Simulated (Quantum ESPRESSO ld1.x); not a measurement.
Species: Ne+. Configuration: [He] 2s1.5 2p5 3p0.5 (fractional occupations, a model configuration).

Method: Dirac Kohn-Sham, Engel-Vosko exchange with Perdew-Wang LDA correlation, spin-unpolarised, spherical densities, point nucleus; open shells are shared between the two j in proportion to 2j + 1; computed with ld1.x of Quantum ESPRESSO 7.5.

Energy parts (hartree):
total: -127.900
kinetic: 127.750
electron-nucleus: -299.781
Hartree: 56.365
exchange-correlation: -12.233

Orbitals (lengths in bohr, moments of r in powers of bohr; <r^-3> diverges for s and p1/2; r(max) is where P^2 peaks):
| orbital | occ. | eigenvalue (hartree) | <r^2> | <r^-3> | r(max) |
|---|---|---|---|---|---|
| 1s1/2 | 2 | -31.8209 | 0.03338 | - | 0.1023 |
| 2s1/2 | 1.5 | -2.32995 | 0.8573 | - | 0.6650 |
| 2p1/2 | 1.66667 | -1.45234 | 0.9291 | - | 0.5976 |
| 2p3/2 | 3.33333 | -1.44778 | 0.9331 | 13.39 | 0.5989 |
| 3p1/2 | 0.166667 | -0.24553 | 18.44 | - | 3.213 |
| 3p3/2 | 0.333333 | -0.24525 | 18.48 | 0.8404 | 3.218 |

The highest occupied level is 3p3/2 at -6.674 eV. Summed over all electrons, <r^2> = 15.25 bohr^2, which gives a Langevin (diamagnetic) susceptibility term of -12.1 x 10^-6 cm^3/mol. The density falls to 0.001 e/bohr^3 at r = 3.41 bohr.

The run behind this took 1.5 s of wall time on one thread (processor not recorded).
